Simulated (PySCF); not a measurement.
C3H3FGeO2.
Numbering: `[O:1]=[CH:2][C:3]1=[C:4]([F:5])[GeH2:6][O:7]1` (hydrogens: H8 on C2; H9, H10 on Ge6)

Computed by this run: PySCF, PBE0-D3(BJ)/def2-SVP geometry optimisation, gas phase; density fitting, grid level 1; the optimiser is geomeTRIC in internal coordinates, started from a GFN2-xTB structure with every atom displaced at random (about 0.01 Å).

Step 0: E = -66454.4605 eV
```
atom  x, y, z in Å  |  force x, y, z in eV/Å
O1     -2.8023    0.2734    0.2324   -2.498   2.026   0.937
C2     -1.9453   -0.4540   -0.0994    1.817  -1.391  -0.654
C3     -0.5325   -0.1405   -0.0418    3.203   0.973   0.252
C4      0.1957    0.9697    0.3543   -1.788  -0.126   0.042
F5     -0.2853    2.1122    0.8203    0.443  -0.260  -0.138
Ge6     1.8469    0.0512   -0.0605   -0.804  -0.609   0.253
O7      0.4132   -1.0785   -0.4407   -0.581  -0.135  -0.038
H8     -2.1127   -1.4593   -0.4935   -0.295  -0.890  -0.337
H9      2.6787   -0.6019    1.0360    0.134   0.120   0.162
H10     2.5921    0.3054   -1.3340    0.369   0.291  -0.480
```

Step 1: E = -66454.5666 eV
```
atom  x, y, z in Å  |  force x, y, z in eV/Å
O1     -2.7381    0.3736    0.2725    0.339  -0.571  -0.114
C2     -1.9330   -0.4648   -0.0714   -0.317   0.382   0.152
C3     -0.4743   -0.2367    0.0228   -0.789   0.479  -0.547
C4      0.1407    0.9343    0.3222    0.528  -0.189   0.228
F5     -0.3181    2.0553    0.8205   -0.009  -0.069  -0.089
Ge6     1.8182    0.0352   -0.1122    0.424   0.020   0.161
O7      0.4208   -1.1459   -0.4619    0.167  -0.082   0.155
H8     -2.2345   -1.4322   -0.5460    0.042  -0.002   0.098
H9      2.6638   -0.4978    1.0686   -0.104   0.077  -0.175
H10     2.7030    0.3566   -1.3420   -0.281  -0.045   0.132
```

Step 2: E = -66454.6094 eV
```
atom  x, y, z in Å  |  force x, y, z in eV/Å
O1     -2.8622    0.2421    0.2805    0.408   0.167  -0.073
C2     -1.9513   -0.4540   -0.0959   -0.389  -0.186   0.324
C3     -0.5098   -0.1360   -0.0169    0.277   0.324  -0.266
C4      0.1906    0.9793    0.3249   -0.389  -0.110   0.178
F5     -0.2382    2.1103    0.8234    0.031   0.250   0.005
Ge6     1.8317    0.0268   -0.0944   -0.068  -0.156   0.135
O7      0.3810   -1.0858   -0.4443    0.088  -0.335  -0.170
H8     -2.1487   -1.4656   -0.5275    0.164  -0.034  -0.105
H9      2.6647   -0.5567    1.0525   -0.005   0.040   0.027
H10     2.6908    0.3174   -1.3293   -0.116   0.041  -0.055
```

Step 3: E = -66454.6285 eV
```
atom  x, y, z in Å  |  force x, y, z in eV/Å
O1     -2.7817    0.2882    0.3027   -0.350  -0.099  -0.085
C2     -1.9442   -0.4752   -0.1021    0.193   0.413   0.282
C3     -0.5084   -0.1447   -0.0448    0.292  -0.223  -0.192
C4      0.1737    0.9710    0.3275   -0.128  -0.112   0.071
F5     -0.2441    2.1126    0.8166   -0.038   0.055  -0.053
Ge6     1.8195    0.0227   -0.0808   -0.061  -0.086   0.107
O7      0.3885   -1.1042   -0.4511    0.090  -0.025  -0.100
H8     -2.1681   -1.4800   -0.5378   -0.033   0.028   0.010
H9      2.6591   -0.5463    1.0630    0.041  -0.001   0.073
H10     2.6544    0.3335   -1.3201   -0.006   0.049  -0.114
```

**Question.** Estimate the geometry and energy of step 4. (The exact step hangs on the optimiser's Hessian estimate; all steps are aligned on step 3, rigid shifts and turns removed.)

**Answer.** E = -66454.6321 eV, largest force 0.461 eV/Å
```
atom  x, y, z in Å  |  force x, y, z in eV/Å
O1     -2.7970    0.3014    0.2882    0.071   0.089   0.109
C2     -1.9366   -0.4540   -0.0811   -0.008  -0.263  -0.378
C3     -0.4906   -0.1679   -0.0563   -0.319   0.172   0.193
C4      0.1642    0.9540    0.3316    0.424  -0.053   0.008
F5     -0.2531    2.1027    0.8093   -0.092  -0.177  -0.104
Ge6     1.8166    0.0129   -0.0746    0.150   0.045   0.050
O7      0.4052   -1.1309   -0.4657   -0.160   0.280   0.085
H8     -2.1601   -1.4540   -0.5280   -0.090  -0.083   0.080
H9      2.6678   -0.5386    1.0726    0.011  -0.016   0.015
H10     2.6321    0.3520   -1.3228    0.014   0.008  -0.057
```

The energy changes by -0.0035 eV. The first-order estimate −F·Δx gives -0.0458 eV and the mean of the old and new forces, exact on a quadratic surface, -0.0026 eV. The step makes an angle of 47° with the force vector and moves no atom by more than 0.035 Å.

The cost below is that of the whole optimisation. Time: 81 s of wall time; peak memory 0.55 GiB. Hardware: one thread of an Arm Neoverse V1, shared host with 32 logical CPUs at a one-minute load of 29.
